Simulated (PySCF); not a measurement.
## Nuclear quadrupole coupling in `COC(=O)c1cpcpc1`

Compound: C6H6O2P2.
Geometry (GFN2-xTB, Å), atoms numbered from 1 in this order:
```
atom  x, y, z in Å
C1    -3.112    0.078   -0.348
O2    -1.709    0.074   -0.567
C3    -0.941   -0.041    0.524
O4    -1.390   -0.145    1.638
C5     0.524   -0.031    0.210
C6     0.927    0.145   -1.105
P7     2.544    0.204   -1.727
C8     3.512   -0.011   -0.311
P9     3.087   -0.238    1.352
C10    1.357   -0.201    1.307
H11   -3.418    1.015    0.121
H12   -3.397   -0.750    0.304
H13   -3.572   -0.025   -1.327
H14    0.145    0.263   -1.844
H15    4.582   -0.002   -0.499
H16    0.854   -0.325    2.261
```

Field gradients from the PBE0/pcSseg-1 density (PySCF, non-relativistic), principal values in atomic units, ordered |Vxx| ≤ |Vyy| ≤ |Vzz|:

| atom | Vxx | Vyy | Vzz |
| --- | --- | --- | --- |
| O2 | -0.5427 | -1.1893 | 1.7320 |
| O4 | 0.6726 | 0.9297 | -1.6023 |

Q: Find the asymmetry η = (Vxx − Vyy)/Vzz and the couplings χ = eQV/h (234.96 MHz × Q in barn × V in au), with Q(17O) = −0.0256 b.

A: 
```tsv
atom	environment	nucleus	η	χzz (MHz)	χxx (MHz)	χyy (MHz)
O2	ester single-bonded oxygen	17O	0.37	-10.42	3.26	7.15
O4	ester carbonyl oxygen	17O	0.16	9.64	-4.05	-5.59
```

Q: What is Vzz at O4 in SI units (1 au = 9.71736 × 10²¹ V/m²)?

A: -1.6023 au = -15.570 × 10²¹ V/m².

Q: And the gradient at the other heavy atoms, for which no coupling is worked out here?

A: 
```json
{"atom": "C1", "environment": "methoxy carbon", "Vzz (au)": "0.492", "η": "0.05"}
{"atom": "C3", "environment": "ester carbonyl carbon", "Vzz (au)": "-0.381", "η": "0.99"}
{"atom": "C5", "environment": "substituted aromatic carbon", "Vzz (au)": "0.295", "η": "0.68"}
{"atom": "C6", "environment": "aromatic CH carbon", "Vzz (au)": "0.385", "η": "0.12"}
{"atom": "P7", "environment": "phosphorus bonded to 2 C", "Vzz (au)": "-1.333", "η": "0.59"}
{"atom": "C8", "environment": "aromatic CH carbon", "Vzz (au)": "0.361", "η": "0.15"}
{"atom": "P9", "environment": "phosphorus bonded to 2 C", "Vzz (au)": "-1.339", "η": "0.59"}
{"atom": "C10", "environment": "aromatic CH carbon", "Vzz (au)": "0.398", "η": "0.15"}
```

Q: What couplings would deuterons (Q(2H) = 0.00286 b) have in place of the hydrogens, at this geometry?

A: 
```csv
atom,bonded to,bond length (Å),Vzz (au),η,χzz (kHz)
H11,C1,1.092,0.2960,0.10,199
H12,C1,1.092,0.2942,0.11,198
H13,C1,1.087,0.3059,0.08,206
H14,C6,1.083,0.3155,0.05,212
H15,C8,1.087,0.3188,0.06,214
H16,C10,1.085,0.3092,0.04,208
```

The structure is a single GFN2-xTB conformer in the gas phase; no vibrational or solvent corrections. GFN2-xTB bond lengths can be off by several hundredths of an ångström, more for odd bonds, and the gradients follow them. These gradients aren't converged with respect to the basis.

Time and hardware: the PBE0/pcSseg-1 NMR shielding run behind this (16 atoms in its input) took 58 s of wall time on one thread of Arm Neoverse V1, with a peak memory of 0.95 GiB. The host was shared, so the time is rough.
